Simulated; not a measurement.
Dispersion coefficients C6 (hartree bohr^6) between ground-configuration atoms and ions, from the Casimir-Polder integral (3/pi) of alpha_A(iw) alpha_B(iw). Method: scalar-relativistic Kohn-Sham, LB94 model potential, spin-polarised, spherical densities, finite nucleus; open shells are filled with parallel spins first (spin-orbit coupling, left out, can overturn this in heavy ions); Fermi nuclear charge, rms radius of each element as measured or else 0.836 A^(1/3) + 0.57 fm; computed with a radial shooting solver on a logarithmic mesh with Libxc functionals. Response by self-consistent Sternheimer equations with the Hartree and adiabatic LDA kernel, the relativistic mass of each level held fixed and spin-orbit coupling left out. For heavy and open-shell atoms this level of theory can miss by tens of per cent.

| C6 | Ac | Rh+ | Ni3+ | He+ | O | Ru+ | Lu3+ | Ag | Lr3+ |
|---|---|---|---|---|---|---|---|---|---|
| Ac | 2488 |  |  |  |  |  |  |  |  |
| Rh+ | 358.7 | 75.48 |  |  |  |  |  |  |  |
| Ni3+ | 61.37 | 15.89 | 3.954 |  |  |  |  |  |  |
| He+ | 11.12 | 2.803 | 0.6633 | 0.1143 |  |  |  |  |  |
| O | 154.7 | 33.20 | 6.969 | 1.235 | 14.63 |  |  |  |  |
| Ru+ | 398.4 | 81.56 | 16.88 | 2.986 | 35.84 | 88.31 |  |  |  |
| Lu3+ | 153.4 | 38.19 | 9.131 | 1.555 | 16.79 | 40.71 | 21.31 |  |  |
| Ag | 746.8 | 129.5 | 24.67 | 4.408 | 56.45 | 141.9 | 60.39 | 244.7 |  |
| Lr3+ | 207.1 | 51.85 | 12.47 | 2.119 | 22.78 | 55.23 | 29.06 | 81.77 | 39.63 |

Static polarisabilities (bohr^3): Ac ([Rn] 6d1 7s2) 145.1, Rh+ ([Kr] 4d8) 12.12, Ni3+ ([Ar] 3d7) 1.661, He+ (1s1) 0.3057, O ([He] 2s2 2p4) 5.004, Ru+ ([Kr] 4d7) 13.94, Lu3+ ([Xe] 4f14) 4.312, Ag ([Kr] 4d10 5s1) 33.34, Lr3+ ([Rn] 5f14) 5.795. The combination rule 2 Ca Cb / ((alpha_b/alpha_a) Ca + (alpha_a/alpha_b) Cb) gives 37.08 for Lu3+-Rh+, against 38.19 from the integral.

Timing: 9 timed runs behind this took 0.08 to 2.5 s of wall time each (median 1.2 s), on one thread (processor not recorded).
